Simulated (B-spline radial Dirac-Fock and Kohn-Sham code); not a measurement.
Elastic scattering of 100 eV electrons by neutral americium

These are calculated numbers from a radial finite-basis atomic code; the model is relativistic (Dirac) partial waves in the static field of the Dirac-Fock atom with Furness-McCarthy exchange, without polarisation or absorption potentials. Below a few hundred eV the neglected polarisation potential matters, most of all at small angles.

```
θ (°)  dσ/dΩ (a₀²/sr)  Sherman function
    0             178             0.000
    1             177             0.001
    2             172             0.001
    3             164             0.002
    5             143             0.003
    7             117             0.004
   10            77.6             0.006
   15            31.2             0.008
   20            9.75            -0.003
   25            2.17            -0.089
   30           0.473            -0.443
   40            1.74             0.016
   50            1.92             0.134
   60           0.627             0.390
   70           0.152             0.274
   80           0.793            -0.219
   90            1.13            -0.240
  100           0.744            -0.296
  110           0.690            -0.107
  120            1.32             0.060
  130            1.44             0.105
  140           0.497             0.201
  150           0.169            -0.182
  160            2.43            -0.055
  170            6.30            -0.019
  180            8.26             0.000
```

The total elastic cross section is 34.2 a₀², the first transport cross section 14.7 a₀² and the second, weighted with (3/2) sin²θ, 12.6 a₀². The mean deflection is ⟨1 − cos θ⟩ = 0.428, and 21 % of the collisions scatter beyond 90°.

On this grid of angles the cross section has minima near 30°, 70°, 110°, 150°, from interference among the few low partial waves with large phase shifts.
